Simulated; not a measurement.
Results of a calculation; reference values are marked as such.
Sc, 21 electrons, occupied as [Ar] 3d1 4s2. Code: a radial shooting solver on a logarithmic mesh with Libxc functionals. Model: scalar-relativistic Kohn-Sham, XLYP, spin-unpolarised, spherical densities, finite nucleus; Fermi nuclear charge, rms radius 3.5459 fm.

Normalised radial functions P(r) = r R(r), r in bohr:

r,3p
0.003601,0.0014
0.004726,0.0023
0.006203,0.0039
0.008142,0.0065
0.01069,0.0107
0.01403,0.0177
0.01841,0.0290
0.02398,0.0462
0.03147,0.0733
0.04131,0.1136
0.05422,0.1708
0.07117,0.2467
0.09342,0.3377
0.1226,0.4303
0.1609,0.4959
0.2113,0.4907
0.2773,0.3665
0.364,0.0974
0.4777,-0.2865
0.6271,-0.6829
0.8231,-0.9485
1.08,-0.9728
1.418,-0.7722
1.847,-0.4853
2.424,-0.2297
3.181,-0.0790
4.176,-0.0183
5.481,-0.0025
7.195,-0.0002
9.443,0.0000
12.4,0.0000

3p: eigenvalue -33.418 eV, 1 radial node at r = 0.392 bohr, <r> = 1.17 bohr, 90 % of the charge inside 1.81 bohr.

The run behind this took 0.13 s of wall time on one thread (processor not recorded).
